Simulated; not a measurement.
These are the eigenvalues of the occupied orbitals of an atom or ion with whole-number occupations (eV). Calculated with a radial shooting solver on a logarithmic mesh with Libxc functionals: scalar-relativistic Kohn-Sham, SCAN, spin-polarised, spherical densities, finite nucleus; meta-GGA in the generalised Kohn-Sham scheme; Fermi nuclear charge, rms radius of each element as measured or else 0.836 A^(1/3) + 0.57 fm.

1s up: -95987.16
1s down: -95987.09
2s up: -17449.75
2s down: -17449.71
2p up: -14844.27
2p down: -14844.21
3s up: -4286.330
3s down: -4286.283
3p up: -3543.383
3p down: -3543.327
3d up: -2817.434
3d down: -2817.371
4s up: -1031.455
4s down: -1031.392
4p up: -787.0907
4p down: -787.0352
4d up: -513.5933
4d down: -513.5112
4f up: -215.5835
4f down: -215.4589
5s up: -208.6519
5s down: -208.6309
5p down: -138.3948
5p up: -138.3111
5d up: -59.4489
5d down: -59.1304
6s up: -38.9195
6s down: -36.2106
6p up: -24.5910

Which element is it, and in what charge state? The configuration may be excited. Open shells, if any, are filled with parallel spins first.

Answer. Z = 85, astatine, charge +2: At2+ in [Hg] 6p3. The list shows which subshells hold electrons but not how many an open one holds; the 1s level, -3527.5 hartree, gives Z - s = 84.0 by -(Z - s)^2/2, which with screening and relativity narrows Z to a few neighbours, and the depths of the outer levels then fix element, charge and occupations together.

Run time: the run behind this took 0.39 s (wall time) on one thread (processor not recorded).
